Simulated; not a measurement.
Values are calculated unless marked as measured or tabulated.
All-electron atom: Os IV in [Kr] 4d10 4f14 5s2 5p5 5d6 (not the ground configuration). Code: a radial shooting solver on a logarithmic mesh with Libxc functionals. Model: scalar-relativistic Kohn-Sham, BLYP, spin-polarised, spherical densities, finite nucleus; open shells are filled with parallel spins first (spin-orbit coupling, left out, can overturn this in heavy ions); Fermi nuclear charge, rms radius 5.4126 fm.

Unscreened Slater integrals over Kohn-Sham orbitals (cm^-1). They are taken over the spin-up orbitals.

integral    value
F0(5d,5d)  125950
F2(5d,5d)   66136
F4(5d,5d)   43984
F0(5d,5p)  142920
F2(5d,5p)   71066
G1(5d,5p)   85146
G3(5d,5p)   52820
F0(5d,4f)  161730
F2(5d,4f)   38559
F4(5d,4f)   18180
G1(5d,4f)   13710
G3(5d,4f)   12501
G5(5d,4f)  9891.3
F0(5p,5p)  171110
F2(5p,5p)   92499
F0(5p,4f)  209700
F2(5p,4f)   66443
G2(5p,4f)   27423
G4(5p,4f)   22636
F0(4f,4f)  362320
F2(4f,4f)  177250
F4(4f,4f)  112270
F6(4f,4f)   81082

Derived for the open shells (J is the average intra-shell exchange parameter used in DFT+U). 5p: J = F2/5 = 18500 cm^-1. 5d: Racah B = F2/49 - 5 F4/441 = 851.0 cm^-1, C = 35 F4/441 = 3491 cm^-1, C/B = 4.10, F4/F2 = 0.665, J = (F2 + F4)/14 = 7866 cm^-1.

Timing: the calculation behind this took 0.38 s (wall time) on one thread (processor not recorded).
